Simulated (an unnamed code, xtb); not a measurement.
PBE against PBE0 for H11Si5 (SMILES [SiH2][Si]([SiH3])([SiH3])[SiH3]), multiplicity 2. Each level is taken at its own relaxed geometries (xtb for GFN2-xTB; the unnamed code for the rest; where no basis is named, def2-TZVP; DFT functionals carry a dispersion term only where D3 is named).

The structure compared is the lowest at PBE0 among those that both levels reach and that pass the checks made (modes over 15 cm⁻¹, clear bonding, no singlet with degenerate open orbitals and, where defined, T1 under 0.022 for singlets or 0.03 for open shells and <S²> within 0.1 of the pure value). Its geometry at PBE0:

```xyz
16

Si    -1.1030    -0.4326     2.1803
Si    -0.0563    -0.0886     0.1363
Si    -0.1994     2.1740    -0.4673
Si    -1.1153    -1.4105    -1.4804
Si     2.1907    -0.7184     0.3289
H     -0.4648     0.2817     3.3214
H     -2.5667    -0.1549     2.1713
H      0.4646     3.0164     0.5634
H      0.4643     2.4137    -1.7789
H     -1.6259     2.5817    -0.5739
H     -0.9872    -2.8515    -1.1346
H     -2.5600    -1.0647    -1.5627
H     -0.4953    -1.1815    -2.8134
H      2.8559     0.0691     1.4019
H      2.2960    -2.1645     0.6613
H      2.9023    -0.4693    -0.9540
```
Charge 0, spin multiplicity 2.

```json
[
 {"quantity": "mean Si–H bond (Å)", "GFN2-xTB": "1.465", "PBE": "1.498", "PBE0": "1.488", "PBE − PBE0": "+0.009"},
 {"quantity": "mean Si–Si bond (Å)", "GFN2-xTB": "2.335", "PBE": "2.347", "PBE0": "2.338", "PBE − PBE0": "+0.009"},
 {"quantity": "highest mode (cm⁻¹)", "GFN2-xTB": "2248", "PBE": "2166", "PBE0": "2227", "PBE − PBE0": "-61"},
 {"quantity": "harmonic zero-point energy (kcal/mol)", "GFN2-xTB": "54.25", "PBE": "55.47", "PBE0": "57.30", "PBE − PBE0": "-1.84"}
]
```

The ab initio and DFT runs are unrestricted. Only some starts were tried; other isomers or loose complexes may lie lower. Modes are matched by rank, not by symmetry. 

PBE0 is itself an approximate functional, so these are differences between two approximations. Differences are taken before rounding.
Like structures have the same bonds, angles within 12° and torsions within 30°; open shells and d-metal species must also agree within 0.045 Å and 12 % in the top mode, and such a diatomic may not be both longer by over 0.015 Å and stiffer by over 3 % at one level, to screen out the grossest mismatches of electronic state.
GFN2-xTB: This xTB method has no spin polarisation; the multiplicity only sets the occupations.
Bonds are judged by distance (1.2 times the sum of covalent radii, 1.32 for bridging hydrogen, 1.5 where pieces are held stiffly; atoms across a flat four-ring of two O, N, S or halogen bridges, and doubly bridged s-block atoms, are not joined).
